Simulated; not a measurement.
An input meant for Ag(PMe2H)H (C₂H₈AgP) (charge 0, singlet).

```yaml
crystal:
  periodic: [false, false, false]
  atoms:
    - {symbol: Ag, position_ang: [-1.460617, 0.295142, -4.676300]}
    - {symbol: P, position_ang: [-0.955465, 0.203357, -0.129771]}
    - {symbol: C, position_ang: [0.085435, -2.806580, 1.236304]}
    - {symbol: C, position_ang: [1.230729, 2.533216, 1.212367]}
    - {symbol: H, position_ang: [-3.155888, 0.681689, 1.332157]}
    - {symbol: H, position_ang: [-1.286618, -4.288069, 0.747378]}
    - {symbol: H, position_ang: [0.282562, -2.701661, 3.302398]}
    - {symbol: H, position_ang: [1.913416, -3.327446, 0.395629]}
    - {symbol: H, position_ang: [3.109982, 2.251371, 0.370557]}
    - {symbol: H, position_ang: [0.586025, 4.442786, 0.707983]}
    - {symbol: H, position_ang: [1.371281, 2.374545, 3.279667]}
    - {symbol: H, position_ang: [-1.720880, 0.341630, -7.778349]}
basis:
  gaussian: {orbitals: def2-mTZVPP}
hamiltonian: {xc: {name: CAM-B3LYP}}
scf: {omitted_lower_state_checks: [starts]}
```

```sh
$ dft run in.yaml --threads 4 --pin off --events-out ev --progress --plain --max-ram 3916MiB
```

Output, abridged:

```
Functional definition: CAM-B3LYP
1440 factors; their error is unknown
421 factors; integrals over basis functions are off by at most 3.4e-5 eV
mean field evaluation 1: about -15442.9922 eV, gradient 5.0e1 eV
mean field evaluation 2: about -15338.7938 eV, gradient 1.6e2 eV
mean field evaluation 4: about -15450.8369 eV, gradient 1.8e1 eV
mean field evaluation 8: about -15452.0363 eV, gradient 3.5e-1 eV
mean field evaluation 16: about -15452.0890 eV, gradient 3.0e-2 eV
mean field -15452.08911513 eV, -567.8538011789 hartree, gradient 5.2e-5 eV, S^2 0.000000; 0 other end points of the search recorded, 0 dependent functions left out
reference -15452.08932899 eV, -567.8538090381 hartree; 27, 27 occupied and 111, 111 virtual orbitals, 1440 factors
Total energy: -15452.08932899 eV, -567.8538090381 hartree
Checks for a lower state left out: starts
```

**Question.** What is wrong with this run?

**Answer.** The coordinates are in bohr but typed as ångström. The run converged. The result belongs to that input, not to the species as meant.

The run behind this (12 atoms in its input) needed 7.5 s (wall time) on 4 threads of Intel Xeon at 2.5 GHz. The host was shared, so the time is rough. The program was a development build.
